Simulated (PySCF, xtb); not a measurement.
Ga2(mu-OMe)2(Cl)4 (C2H6Cl4Ga2O2), SMILES C[O][Ga]([Cl])[Cl].C[O][Ga]([Cl])[Cl] (of the two monomers; the molecule is their bridged dimer), neutral, multiplicity 1.

GFN2-xTB in xtb at its own geometry gives an orbital gap of 4.68 eV and a dipole moment of 0.36 D.

Coordinates come from a r2SCAN-D4/def2-SVP optimisation. The isomer is the one that the SMILES or the coordinates give; other isomers of the formula were not compared. One conformer was computed; it need not be the lowest.

### Question
What does PBE/def2-SVP in PySCF give? (An estimate is asked for; the answer gives what the named calculation found.)

### Answer
gap 5.35 eV (levels -7.44 and -2.09 eV), dipole 0.00 D.
